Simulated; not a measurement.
Ligand exchange: C4H10 + Si(CH3)Cl3 → C3H7Cl + Si(CH3)2Cl2

Species: C4H10 (butane) `CCCC`, singlet; Si(CH3)Cl3 (methyltrichlorosilane), singlet; C3H7Cl `CCCCl`, singlet; Si(CH3)2Cl2 (dichlorodimethylsilane), singlet. The partners trade CH3 for Cl: C–CH3 and Si–Cl bonds give way to C–Cl and Si–CH3.

Shapes, held fixed at every level: PBE0-D4/def2-TZVP. Flexible molecules stand in one conformer, not always the lowest. Programs: an electronic-structure code. The zero-point and thermal change to 298 K, harmonic and unscaled (PBE0-D4/def2-TZVP), is -4.0 kJ/mol.

| level | kind | ΔH(298 K) (kJ/mol) | less CCSD(T)/CBS estimate | core time (sum over the molecules) |
| --- | --- | --- | --- | --- |
| PBE-D4/def2-TZVPP | GGA | +91.7 | -4.7 | 33 s |
| BHLYP-D4/def2-TZVPP | global hybrid | +98.2 | +1.8 | 43 s |
| wB97M-V/def2-TZVPP | range-separated hybrid | +95.6 | -0.8 | 2.4 min |
| wB97X-V/def2-TZVPP | range-separated hybrid | +94.7 | -1.7 | 98 s |
| MP2/def2-SVP | perturbation theory | +108.4 | +12.0 | – |
| CCSD(T)/def2-SVP | coupled cluster or CI | +105.5 | +9.1 | 48 s |
| CCSD/def2-SVP | coupled cluster or CI | +106.3 | +9.9 | – |
| CCSD(T)/CBS estimate | coupled cluster or CI | +96.4 | 0.0 | 28 min |

The highest level, CCSD(T)/CBS estimate, gives ΔH(298 K) = +96.4 kJ/mol; the levels span +91.7 to +108.4. The column of differences is taken from that level and isn't an error. No measured value is set beside it here. The CBS estimate extrapolates MP2 from def2-TZVPP and def2-QZVPP and adds CCSD(T) − MP2 in the triple-zeta set, cores frozen. Core time is wall time times threads, on shared x86 and Arm servers, and rough.

Run times: 24 of the runs behind this (inputs of 8 to 14 atoms) needed 2 s to 3.4 min of wall time each (median 6.3 s), on 2 to 4 threads of Arm Neoverse V1 (where recorded). Among them: PBE-D4/def2-TZVPP single point (4 runs), 2 to 3.8 s each; PBE0-D4/def2-TZVP vibrational analysis (4 runs), 96 s to 3.4 min each. Each time covers all that its run computed. Some hosts were shared with other jobs. The program was a development build.
